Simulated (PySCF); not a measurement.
What settings do to a single point of [Nd(H2O)4]3+

The sound run of [Nd(H2O)4]3+ (singlet in the valence; each metal's 4f electrons, 3 of them, lie in its core potential, out of spins and levels) uses PySCF 2.14.0, RKS r2SCAN, Nd lcecp-1-SVP with ECP49, O def2-SVP, H def2-SVP; non-relativistic Hamiltonian with scalar-relativistic core potentials where named; density fitting; no spin-orbit coupling, grid (50, 194), threshold 1e-8 Eh and 55 cycles, at the relaxed geometry:

```xyz
13

Nd    0.0000    0.0000    0.0000
O     1.4291    1.3007    1.3653
H     1.3740    1.4616    2.3364
H     2.2317    1.8084    1.1006
O    -1.4292   -1.3653    1.3007
H    -2.2315   -1.1005    1.8086
H    -1.3740   -2.3365    1.4616
O     1.4291   -1.3007   -1.3653
H     2.2317   -1.8084   -1.1006
H     1.3740   -1.4616   -2.3364
O    -1.4292    1.3653   -1.3007
H    -1.3740    2.3365   -1.4616
H    -2.2315    1.1005   -1.8086
```

There Nd1 has a Mulliken charge of 1.78 e and the dipole about the centre of mass is 0.00 D. Each run below changes one thing and starts from free metal ions and neutral atoms unless it says otherwise; with 55 cycles, smearing, a level shift and second-order steps follow where DIIS fails, and their cycles count. Energy shifts count from the sound run. On f atoms grids over 110 angular points are at least (60, 302).

```
                             change    outcome  cycles  energy shift (eV)  largest force component (eV/Å)  charge on Nd1 (e)  dipole about the centre of mass (D)
             all coordinates × 1.12  converged      11               3.21                            3.80               1.90                                 0.00
                      grid (15, 26)  converged      10              -1.30                            5.77               1.82                                 0.00
spin (2S) set to 3, limit 79 cycles    refused       –                  –                               –                  –                                    –
                    threshold 1e-06  converged       8             0.0000                            0.00               1.78                                 0.00
```

Question: How does the run with this change end: start from a density of up to 30 smeared cycles (not counted)?

Answer: outcome converged, cycles 6, energy shift (eV) 0.0000, largest force component (eV/Å) 0.00, charge on Nd1 (e) 1.78, dipole about the centre of mass (D) 0.00.

Unsound on purpose, so not properties of the compound: grid (15, 26).

Forces carry noise of the integration grid, about 0.01 to 0.03 eV/Å.

No frequency check is given that shows the relaxed geometry to be a minimum. An lcecp potential fixes the number of 4f electrons, so in runs with it no electron can move into or out of that shell.

Time and hardware: 6 of the runs behind this (PySCF; inputs of 13 atoms) took 6.2 s to 4.1 min of wall time each (median 12 s), on 2 threads of Arm Neoverse V1. The hosts were shared with other jobs, which can slow a run.
